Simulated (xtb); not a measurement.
BBr₂, charge -1, singlet, geometry from GFN2-xTB of the parent state (a state made from the parent by changing its charge); GFN0-xTB (xtb 6.7.1).

The xtb input:
```
$ xtb mol.xyz --gfn 0 --chrg -1 --uhf 0 --json

# file mol.xyz
3

Br    -1.63757191    -0.08958501     0.00510133
B     -0.01549352     0.82472876    -0.03127262
Br     1.63978527    -0.02823338    -0.00063381
```

Output, abridged:

```
   ID    Z sym.   atoms
    1   35 Br     1, 3
    2    5 B      2

           -------------------------------------------------
          |                Calculation Setup                |
           -------------------------------------------------

           -------------------------------------------------
          |                 G F N 0 - x T B                 |
           -------------------------------------------------

          ...................................................
          :                      SETUP                      :
          :.................................................:
          :  # basis functions                  24          :
          :  # atomic orbitals                  22          :
          :  # shells                            8          :
          :  # electrons                        18          :
          :  electronic temp.          300.0000000     K    :
          :  accuracy                    1.0000000          :
          :  -> integral cutoff          0.2500000E+02      :
          :  -> integral neglect         0.1000000E-07      :
          ...................................................

         :::::::::::::::::::::::::::::::::::::::::::::::::::::
         ::                     SUMMARY                     ::
         :::::::::::::::::::::::::::::::::::::::::::::::::::::
         :: total energy              -9.921226482964 Eh    ::
         :: gradient norm              0.112482331340 Eh/a0 ::
         :: HOMO-LUMO gap              1.378499923223 eV    ::
         ::.................................................::
         :: H0 energy                 -8.763910435529 Eh    ::
         :: repulsion energy           0.028684042577 Eh    ::
         :: electrostat energy        -1.185288788659 Eh    ::
         :: -> Gsolv                   0.000000000000 Eh    ::
         ::    -> Gsasa                0.000000000000 Eh    ::
         ::    -> Gshift               0.000000000000 Eh    ::
         :: dispersion energy         -0.000711301353 Eh    ::
         :: short-range corr.          0.000000000000 Eh    ::
         :: add. restraining           0.000000000000 Eh    ::
         :: total charge              -1.000000000000 e     ::
         :::::::::::::::::::::::::::::::::::::::::::::::::::::

           -------------------------------------------------
          |                Property Printout                |
           -------------------------------------------------

    * Orbital Energies and Occupations

         #    Occupation            Energy/Eh            Energy/eV
      -------------------------------------------------------------
         1        2.0000           -0.7289003             -19.8344
         2        2.0000           -0.7287717             -19.8309
         3        2.0000           -0.4845347             -13.1849
         4        2.0000           -0.4466076             -12.1528
         5        2.0000           -0.4347693             -11.8307
         6        2.0000           -0.4340440             -11.8109
         7        2.0000           -0.4167360             -11.3400
         8        2.0000           -0.4096882             -11.1482
         9        2.0000           -0.2979034              -8.1064 (HOMO)
        10                         -0.2472445              -6.7279 (LUMO)
        11                         -0.1646344              -4.4799
        12                         -0.1399321              -3.8077
        13                         -0.0517331              -1.4077
        14                         -0.0515839              -1.4037
        15                         -0.0462643              -1.2589
        16                         -0.0448974              -1.2217
        17                         -0.0350905              -0.9549
        18                         -0.0157129              -0.4276
        19                          0.0149768               0.4075
        20                          0.0707084               1.9241
       ...                                ...                  ...
        22                          0.5467965              14.8791
      -------------------------------------------------------------
                  HL-Gap            0.0506589 Eh            1.3785 eV
             Fermi-level            0.0000000 Eh            0.0000 eV

     #   Z          covCN         q      C6AA      α(0)
     1  35 Br       1.049    -0.484   194.271    22.488
     2   5 B        1.699    -0.032    58.188    15.127
     3  35 Br       1.049    -0.484   194.271    22.488

 Mol. C6AA /au·bohr⁶  :       1256.482553
 Mol. C8AA /au·bohr⁸  :      72595.081441
 Mol. α(0) /au        :         60.103508

Wiberg/Mayer (AO) data.
largest (>0.10) Wiberg bond orders for each atom

 ---------------------------------------------------------------------------
     #   Z sym  total        # sym  WBO       # sym  WBO       # sym  WBO
 ---------------------------------------------------------------------------
     1  35 Br   1.282 --     2 B    1.164     3 Br   0.119
     2   5 B    2.327 --     3 Br   1.164     1 Br   1.164
     3  35 Br   1.282 --     2 B    1.164     1 Br   0.119
 ---------------------------------------------------------------------------

Topologies differ in total number of bonds
Writing topology from bond orders to xtbtopo.mol

 dipole moment from electron density (au)
     X       Y       Z
   0.0087  -0.4648   0.0176  total (Debye):    1.182

           -------------------------------------------------
          | TOTAL ENERGY               -9.921226482964 Eh   |
          | GRADIENT NORM               0.112482331340 Eh/α |
          | HOMO-LUMO GAP               1.378499923223 eV   |
           -------------------------------------------------

normal termination of xtb
```
